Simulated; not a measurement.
Ionisation of the mendelevium ion Md+, [Rn] 5f13 7s1, to [Rn] 5f13 as the strength of local exchange is varied. All-electron calculation, scalar-relativistic Kohn-Sham, Slater X-alpha exchange (alpha = 2/3 is LDA exchange), no correlation, spin-polarised, spherical densities, finite nucleus; open shells are filled with parallel spins first (spin-orbit coupling, left out, can overturn this in heavy ions); Fermi nuclear charge, rms radius 5.89 fm (estimated from 0.836 A^(1/3) + 0.57 fm). Program: a radial shooting solver on a logarithmic mesh with Libxc functionals.

| alpha | E(Md+) (hartree) | exchange (hartree) | IE (eV) | -e of the level emptied (eV) | <r> of it (bohr) |
|---|---|---|---|---|---|
| 0.553 | -35488.6219 | -440.8487 | 11.722 | 8.839 (7s) | 3.563 |
| 0.587 | -35516.0056 | -468.3421 | 11.933 | 9.059 (7s) | 3.535 |
| 0.667 | -35580.5277 | -533.2085 | 12.439 | 9.589 (7s) | 3.471 |
| 0.768 | -35662.1664 | -615.4541 | 13.097 | 10.282 (7s) | 3.393 |
| 0.969 | -35825.2295 | -780.2956 | 14.461 | 11.736 (7s) | 3.247 |

NIST Atomic Spectra Database: 12.4 +/- 0.4 eV (semi-empirical). The Delta-SCF value meets it near alpha = 0.66. Open shells are spherical and high-spin; term and fine-structure splittings are not resolved. Spin-orbit splitting is averaged out at the scalar-relativistic level.

Timing: 10 timed runs behind this took 0.29 to 0.32 s of wall time each (median 0.31 s), on one thread (processor not recorded).
